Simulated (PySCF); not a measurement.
This PySCF input asks for the NMR shieldings of SMILES C=CC[N]([GaH2])CC, C5H12GaN; the geometry comes from GFN2-xTB.

```python
import basis_set_exchange as bse
import numpy as np
from pyscf import gto, dft
from pyscf.prop import nmr

atoms = """
C     2.218298    0.898422   -0.919191
C     2.158430    0.481266    0.344858
C     1.149262   -0.521060    0.814505
N    -0.115723   -0.255075    0.145572
Ga   -0.316381    1.511806   -0.420301
C    -1.156746   -1.209003    0.473020
C    -2.443867   -0.795502   -0.220550
H     1.628706    0.411001   -1.688998
H     2.950937    1.621864   -1.245704
H     2.833563    0.882684    1.091251
H     1.060582   -0.474698    1.913141
H     1.494929   -1.540076    0.567097
H    -0.889413    1.731013   -1.848646
H    -0.147093    2.789143    0.475866
H    -0.858581   -2.212351    0.130487
H    -1.318511   -1.271623    1.562669
H    -3.245718   -1.502773   -0.021896
H    -2.742088    0.198860    0.135324
H    -2.270389   -0.734645   -1.295968
"""
names = dict.fromkeys(["C", "N", "Ga", "H"], "pcSseg-1")
basis = {el: gto.basis.parse(bse.get_basis(n, elements=[el], fmt="nwchem")) for el, n in names.items()}
mol = gto.M(atom=atoms, basis=basis, charge=0, verbose=0)
mf = dft.RKS(mol, xc="PBE0")
mf.grids.level = 2
mf.grids.alignment = dft.numint.BLKSIZE   # the property module wants whole blocks of grid points
mf.conv_tol = 1e-9
mf.kernel()

calc = nmr.RKS(mf)   # GIAO
C = mf.mo_coeff
Co = C[:, mf.mo_occ > 0]
resp = mf.gen_response(singlet=True, hermi=2)
def vind(x):   # induced exchange potential for any number of trial vectors
    d = np.einsum("pi,xij,qj->xpq", C, 2 * x.reshape(-1, C.shape[1], Co.shape[1]), Co, optimize=True)
    return np.einsum("xpq,pi,qj->xij", resp(d - d.transpose(0, 2, 1)), C, Co, optimize=True).ravel()
mo1, _ = nmr.rhf.solve_mo1(calc, with_cphf=vind)
sigma = calc.kernel(mo1)
for i, s in enumerate(sigma):   # ppm
    w = np.linalg.eigvalsh((s + s.T) / 2)
    print("%2d %-2s iso %8.1f  s11 %8.1f  s22 %8.1f  s33 %8.1f" % (i, mol.atom_pure_symbol(i), w.mean(), *w))
```

Question: What are the results?

Answer: 
```
 0 C  iso     69.4  s11    -46.3  s22     81.4  s33    173.0
 1 C  iso     15.3  s11   -116.8  s22      4.8  s33    157.8
 2 C  iso    128.3  s11    110.1  s22    117.3  s33    157.6
 3 N  iso    197.4  s11    112.3  s22    224.8  s33    255.0
 4 Ga iso   1334.0  s11   1275.9  s22   1308.9  s33   1417.1
 5 C  iso    133.9  s11    114.0  s22    120.0  s33    167.7
 6 C  iso    166.5  s11    154.9  s22    162.3  s33    182.2
 7 H  iso     24.5  s11     19.9  s22     23.6  s33     29.9
 8 H  iso     26.4  s11     23.7  s22     25.5  s33     30.0
 9 H  iso     24.0  s11     21.0  s22     24.9  s33     26.1
10 H  iso     27.8  s11     24.8  s22     25.2  s33     33.4
11 H  iso     27.9  s11     24.6  s22     25.1  s33     34.0
12 H  iso     26.2  s11     20.5  s22     21.7  s33     36.3
13 H  iso     25.9  s11     19.8  s22     21.8  s33     36.1
14 H  iso     28.5  s11     24.9  s22     26.5  s33     34.2
15 H  iso     28.8  s11     24.5  s22     26.9  s33     35.1
16 H  iso     30.2  s11     25.9  s22     27.1  s33     37.5
17 H  iso     30.8  s11     26.6  s22     30.8  s33     34.9
18 H  iso     29.8  s11     25.8  s22     29.1  s33     34.7
```

These numbers come from an equivalent density-fitted implementation of the same equations, which agrees with the script to about 0.01 ppm for H and up to a few tenths of a ppm for heavy atoms, so last digits may differ.

Relativistic effects, spin–orbit coupling among them, are left out; they matter for Ga and for the light atoms bonded to it.

Size and cost of the density-fitted run: 203 basis functions, 94 s wall time on 1 thread of an Arm Neoverse N1, shared host; peak memory 1 GiB.
